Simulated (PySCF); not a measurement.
Al2Br2Cl4, singlet, geometry from GFN2-xTB (such geometries of metal compounds can be far from the true shape).

The PySCF input:
```python
from pyscf import gto, scf, dft

mol = gto.Mole()
mol.atom = '''
    Al    1.717152    0.003338   -0.115483
    Al   -1.688375   -0.003618    0.125009
    Br   -0.022916    1.781396   -0.457527
    Cl    2.088977    0.000044    1.870813
    Cl    2.816224    0.011147   -1.804595
    Br   -0.013608   -1.783733   -0.450217
    Cl   -1.777498    0.009831    2.143786
    Cl   -3.013602   -0.018510   -1.393260
'''
mol.basis = 'sto-3g'
mol.charge = 0
mol.spin = 0
mol.verbose = 4
mol.build()

mf = dft.RKS(mol)
mf.xc = 'b3lyp'
mf.grids.atom_grid = (99, 590)
mf.grids.prune = None
mf.kernel()
```

Problem. Give the nuclear repulsion energy at the level B3LYP/STO-3G (PySCF).

Solution. 1823.0053 Eh

Problem. What is the computed number of basis functions (B3LYP/STO-3G)?

Solution. 90

Problem. Estimate the HOMO-LUMO gap that B3LYP/STO-3G returns for this input.

Solution. 7.96 eV

Problem. Predict the HOMO energy from B3LYP/STO-3G.

Solution. -6.67 eV

Problem. Roughly what does it cost on one core?

Solution. very roughly 10 core-seconds.
